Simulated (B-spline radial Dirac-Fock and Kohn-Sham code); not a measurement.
How the settings move the core levels of Es²⁺

ΔSCF core binding energies without Breit or QED terms, calculated with a B-spline atomic structure program. Keys: rel is the Hamiltonian (dirac, or spin-free x2c and nr, where L3 and M5 stand for the whole 2p and 3d shells), method is hf or an exchange,correlation pair (spin-unpolarised, also for the hole states), nuc the nuclear model, radius_factor scales its radius, rmax is the box in bohr, h the logarithmic mesh step, order the B-spline order, points the quadrature points per cell, c_factor scales the speed of light, and damp, ndamp, maxit and tol steer the iteration. The run stops when the commutator error falls below 10·tol·max(1, Z/10), or the numerical noise floor, and the energy has settled to about 1e-8 Ha; the virial ratio is −V/T.

Base input:

```json
{"items": [{"Z": 99, "q": 2, "cfg": [[1, 0, 2], [2, 0, 2], [2, 1, 6], [3, 0, 2], [3, 1, 6], [3, 2, 10], [4, 0, 2], [4, 1, 6], [4, 2, 10], [4, 3, 14], [5, 0, 2], [5, 1, 6], [5, 2, 10], [5, 3, 11], [6, 0, 2], [6, 1, 6]], "A": 252, "rrms": 5.8505, "do": "settings", "holes": ["K", "L3", "M5"],
  "settings": [{"rel": "dirac", "method": "hf", "nuc": "fermi", "radius_factor": 1.0, "rmax": 45.0, "h": 0.3, "order": 8, "points": 10, "c_factor": 1.0, "maxit": 60, "damp": 0.5, "ndamp": 3, "tol": 1e-08}]}]}
```

The ground state converged in 11 iterations, with total energy -33952.15430 Ha, virial ratio 1.78306 and highest orbital energy -25.02 eV. ΔSCF binding energies: K (1s) 139368.5 eV, L3 (2p3/2) 20477.3 eV, M5 (3d5/2) 4398.1 eV.

Changes from the base run:

```
                      changed setting  Δ total energy (Ha)  Δ K (eV)  Δ L3 (eV)  Δ M5 (eV)  iterations
                       c_factor = 1.5                    ?         ?          ?          ?           ?
                              h = 0.5             +2.21643     +3.90      +3.48      +4.11          11
                        nuc = "gauss"             -0.38652     +4.00      -0.02      -0.01          11
                         tol = 0.0001              0.00000      0.00       0.00       0.00          10
rmax = 25.0; damp = 0.0; tol = 0.0001              0.00000      0.00       0.00       0.00          12
 rmax = 25.0; order = 7; tol = 0.0001             +0.00080      0.00       0.00       0.00          10
                   method = "lda,vwn"             -0.28024     +6.30     -65.11     -32.06          10
```

Problem. What does the change c_factor = 1.5 do?

Solution. The total energy moves by +2148.28268 Ha and the binding energies by K -13797.43 eV, L3 -130.42 eV, M5 +78.06 eV; the run takes 11 iterations.
